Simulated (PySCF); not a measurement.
Geometry:
| atom | x (Å) | y (Å) | z (Å) |
| --- | --- | --- | --- |
| Mo1 | 0.004 | -0.006 | -0.490 |
| As2 | -0.014 | -0.011 | 2.103 |
| H3 | 1.252 | 0.277 | 2.881 |
| H4 | -0.412 | -1.258 | 2.862 |
| H5 | -0.909 | 0.950 | 2.855 |
| C6 | 0.012 | -0.001 | -2.484 |
| O7 | 0.016 | 0.001 | -3.632 |
| C8 | 2.048 | -0.010 | -0.491 |
| O9 | 3.192 | -0.011 | -0.504 |
| C10 | -2.039 | 0.005 | -0.505 |
| O11 | -3.183 | 0.013 | -0.530 |
| C12 | 0.012 | 2.037 | -0.489 |
| O13 | 0.016 | 3.182 | -0.504 |
| C14 | -0.009 | -2.049 | -0.505 |
| O15 | -0.019 | -3.193 | -0.525 |

Geometry: PBE0-D3(BJ)/def2-SVP; GIAO absolute shieldings from PySCF 2.14, gas phase, scalar relativity only through the core potential, averaged over equivalent atoms.

At PBE0/pcSseg-1 (def2-TZVP on Mo) (266 basis functions, 4.8 min wall time on 1 thread of an Intel Xeon, shared host):
```
         atoms  σ (ppm)
           As2   1669.5
      H3/H4/H5    27.46
            C6    -37.7
C8/C10/C12/C14    -33.7
            O7    -90.7
O9/O11/O13/O15    -88.3
```

**Question.** Predict the values at wB97X-D/pcSseg-1 (def2-TZVP on Mo) on the same geometry.

**Answer.** 
```tsv
atoms	σ at wB97X-D/pcSseg-1 (def2-TZVP on Mo)	change
As2	1656.7	-12.8
H3/H4/H5	27.70	+0.24
C6	-40.4	-2.7
C8/C10/C12/C14	-36.0	-2.3
O7	-93.6	-2.9
O9/O11/O13/O15	-90.7	-2.4
```

The largest change is at As2 (arsenic bonded to Mo, 3 H). Cost: 266 basis functions, 4.5 min wall time on 1 thread of an Intel Xeon, shared host.

Mo is described by an effective core potential, so it has no shielding of its own here; spin–orbit effects on the atoms bonded to it, which can be large, are absent, and the values of these neighbours are rough. Relativistic effects, spin–orbit coupling among them, are left out; they matter for As and for the light atoms bonded to it.
